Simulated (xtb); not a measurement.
Al12N+ (charge 1, multiplicity 1), GFN2-xTB run with xtb. The run did not converge; its last values are not results.

```
xtb start.xyz --ohess tight --gfn 2 --chrg 1 --uhf 0 --iterations 400

# start.xyz
13

N      0.000000    -0.000700     0.000800
Al    -1.273600     2.046300     1.152300
Al     0.839000     2.450700    -0.656800
Al    -0.837600    -2.451600     0.657000
Al     1.618300    -1.435600     1.568200
Al    -1.620000     1.436500    -1.568500
Al     1.349500     1.344000     1.874600
Al    -0.791200    -0.355100     2.527300
Al     1.273300    -2.046900    -1.152400
Al    -1.349800    -1.344500    -1.875000
Al     0.791500     0.355000    -2.527500
Al     2.625800     0.298400    -0.400200
Al    -2.625400    -0.296500     0.400100
```

The last lines of the output:

```
      20    233.40    -0.55236 ( 99.79%)    -0.60010 (  0.21%)    -0.55246
      21    265.52    -0.48454 ( 99.87%)    -0.56191 (  0.13%)    -0.48464
      22    265.65    -0.48430 ( 99.87%)    -0.56177 (  0.13%)    -0.48440
      23    265.75    -0.48409 ( 99.87%)    -0.56165 (  0.13%)    -0.48419
      24    265.92    -0.48377 ( 99.88%)    -0.56147 (  0.12%)    -0.48387
   ------------------------------------------------------------------------

   temp. (K)  partition function   enthalpy   heat capacity  entropy
                                   cal/mol     cal/K/mol   cal/K/mol   J/K/mol
 298.15  VIB  0.835E+06            10153.689     56.224     61.084
         ROT  0.772E+05              888.752      2.981     25.345
         INT  0.645E+11            11042.441     59.205     86.429
         TR   0.601E+28             1481.254      4.968     43.327
         TOT                       12523.6953    64.1728   129.7557   542.8980

       T/K    H(0)-H(T)+PV         H(T)/Eh          T*S/Eh         G(T)/Eh
   ------------------------------------------------------------------------
    298.15    0.199578E-01    0.399561E-01    0.616511E-01   -0.216950E-01
   ------------------------------------------------------------------------

         :::::::::::::::::::::::::::::::::::::::::::::::::::::
         ::                  THERMODYNAMIC                  ::
         :::::::::::::::::::::::::::::::::::::::::::::::::::::
         :: total free energy         -15.153141572042 Eh   ::
         ::.................................................::
         :: total energy              -15.131446568346 Eh   ::
         :: zero point energy           0.019998354766 Eh   ::
         :: G(RRHO) w/o ZPVE           -0.041693358463 Eh   ::
         :: G(RRHO) contrib.           -0.021695003696 Eh   ::
         :::::::::::::::::::::::::::::::::::::::::::::::::::::

optimized geometry written to: xtbopt.xyz

           -------------------------------------------------
          | TOTAL ENERGY              -15.131446568346 Eh   |
          | TOTAL ENTHALPY            -15.091490434746 Eh   |
          | TOTAL FREE ENERGY         -15.153141572042 Eh   |
          | GRADIENT NORM               0.000690682080 Eh/α |
          | HOMO-LUMO GAP               0.248854218551 eV   |
           -------------------------------------------------

------------------------------------------------------------------------
```
